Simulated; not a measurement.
Reactions of `FB(F)S`.

Calculated with an electronic-structure code (gas phase, PBE0-D4/def2-TZVP geometries, no zero-point term in ΔE). CCSD(T)/CBS adds triple-zeta CCSD(T) − MP2 to the extrapolated MP2 energy (def2 sets, frozen cores). Small cases extrapolate CCSD(T) itself. DFT in def2-TZVPP. B3LYP here is the variant with VWN-RPA as its local correlation; programs differ in this. Open shells (•) are unrestricted, without spin–orbit coupling. Spin–orbit coupling would lower the free atoms: a little for B, F, S. Bonds to Ge, Ti are less sure, by a few kJ/mol each and by 10 to 20 or more in all where they break to atoms, as the def2 sets lack core-valence functions. Scalar relativity is left out up to krypton. One conformer a species, not always the lowest.

| reaction | ωB97M-V (kJ/mol) | PBE0-D4 (kJ/mol) | B3LYP-D4 (kJ/mol) | CCSD/CBS(def2) (kJ/mol) |
| --- | --- | --- | --- | --- |
| `FB(F)S` → `F[B]S`• + F• | 714 | 690 | 694 | 702 |
| `FB(F)S` + `[NH2][Al]([SH])[SH]` → `NB(F)S` + `[F][Al]([SH])[SH]` | -61 | -62 | -63 | -64 |
| `FB(F)S` + `C[N](C)[Ti]([NH2])([NH2])[NH2]` → `CN(C)B(F)S` + `[NH2][Ti]([NH2])([NH2])[F]` | -95 | -92 | -89 | -85 |
| `FB(F)S` → B• + 2 F• + H• + S• | 2078 | 2065 | 2053 | 2019 |
| `FB(F)S` + `[CH3][GeH3]` → `FB(S)[CH2][GeH3]` + H–F | 123 | 116 | 124 | 118 |
| `FB(F)S` + `N=CCO` → `OCB(F)S` + `N=CF` | 171 | 170 | 171 | 179 |
| `FB(F)S` + NH₃ → `NB(F)S` + H–F | 33 | 28 | 33 | 31 |
| `FB(F)S` + `O[SiH2][GeH2][SH]` → `O[SiH2]B(F)F` + `[SH][GeH2][SH]` | 50 | 52 | 49 | 48 |
| `FB(F)S` + `FB(F)C[SiH3]` → `FB(F)B(F)F` + `[SiH3]CS` | 173 | 172 | 167 | 168 |
| `FB(F)S` + H₂ → `FBS` + H–F | 123 | 117 | 123 | 116 |

Task: Give the CCSD(T)/CBS values in the same order. (Estimate.)

Result: the program gave: 712, -63, -80, 2060, 114, 178, 29, 49, 168, 116 kJ/mol.

Largest T1 diagnostic: 0.024, for `[NH2][Ti]([NH2])([NH2])[F]`.

Extrapolated directly: `FB(F)S` → `F[B]S`• + F•; `FB(F)S` → B• + 2 F• + H• + S•; `FB(F)S` + NH₃ → `NB(F)S` + H–F; `FB(F)S` + H₂ → `FBS` + H–F.

Wall-clock times of runs on species here (2 to 19 atoms): PBE0-D4/def2-TZVPP single point (23 runs), 0.05 to 7 s each on 2 to 4 threads, plus one NVIDIA H100 GPU for 2 of the runs; PBE0-D4/def2-TZVP vibrational analysis (17 runs), 0.15 s to 3.1 min each on 2 to 4 threads. They ran on various AMD EPYC, Arm Neoverse and Intel Xeon processors (where recorded). Some hosts and some GPUs were shared, and the program was a development build.
